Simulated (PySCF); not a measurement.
## Simulated absorption spectrum

C3H10N2Si2.
SMILES: `N1[SiH2]N[SiH]1C(=C)C`

Theory: TDDFT CAM-B3LYP/def2-SVPD, vertical, gas phase, core orbitals frozen in the response (PySCF 2.14.0, density-fitted response routines). The structure is a single GFN2-xTB conformer in the gas phase; no vibrational or solvent corrections. Torsions of this conformer, `[CH2:1]=[C:2]([CH3:3])[SiH:4]1[NH:5][SiH2:6][NH:7]1`: C1–C2–Si4–N5 -130°.

Each state is given a Gaussian of 0.5 eV full width at half maximum, with ε(max) = 2.175×10⁸ f / Δν̃ (Δν̃ the width in cm⁻¹). The width is an assumption, not a result. The curve ends short of the highest state used, and states not computed would add to its high-energy end.

```csv
E (eV),ε (L mol⁻¹ cm⁻¹)
4.77,3
4.81,6
4.84,9
4.88,17
4.91,26
4.95,43
4.99,71
5.02,100
5.06,153
5.09,205
5.13,295
5.17,410
5.20,512
5.24,668
5.27,797
5.31,978
5.35,1157
5.38,1283
5.42,1427
5.45,1511
5.49,1580
5.53,1595
5.56,1569
5.60,1489
5.63,1398
5.67,1247
5.71,1074
5.74,938
5.78,759
5.81,634
5.85,484
5.88,387
5.92,282
5.96,205
5.99,166
6.03,140
6.06,143
6.10,183
6.14,277
6.17,395
6.21,639
6.24,906
6.28,1410
6.32,2122
6.35,2819
6.39,3992
6.42,5065
6.46,6744
6.50,8669
6.53,10224
6.57,12354
6.60,13912
6.64,15803
6.68,17332
6.71,18151
6.75,18722
```

(1) Where are the band maxima, and which computed states make them?

(2) Coming from long wavelengths, where does ε first pass 100 L mol⁻¹ cm⁻¹?

(3) On this curve, what absorbance would a 10⁻⁴ mol/L sample give at 193 nm over a 1 cm path?

Results:

(1) 225 nm (5.52 eV), ε about 1600, made up of S1 (99%) (ε in L mol⁻¹ cm⁻¹; maxima over ε = 5, shares over 10%). At its high-energy end, 6.75 eV, the curve is still rising (ε about 19000, from S5). The states used: S1 5.52 eV (f 0.029); S2 5.68 eV (f 0.0002); S3 6.53 eV (f 0.0000); S4 6.73 eV (f 0.0012); S5 6.76 eV (f 0.339); S6 6.84 eV (f 0.0056); S7 7.05 eV (f 0.0060); S8 7.35 eV (f 0.0092).

(2) At about 247 nm (5.02 eV), 0.50 eV below S1.

(3) 193 nm is 6.424 eV, where ε is about 5200 L mol⁻¹ cm⁻¹, so A = ε c l ≈ 0.52 (Beer–Lambert, with the gas-phase spectrum and the assumed width).

Run time: the TDDFT CAM-B3LYP/def2-SVPD run behind this (17 atoms in its input) took 63 s of wall time on one thread of Intel Xeon, with a peak memory of 1 GiB. The host was shared with other jobs.
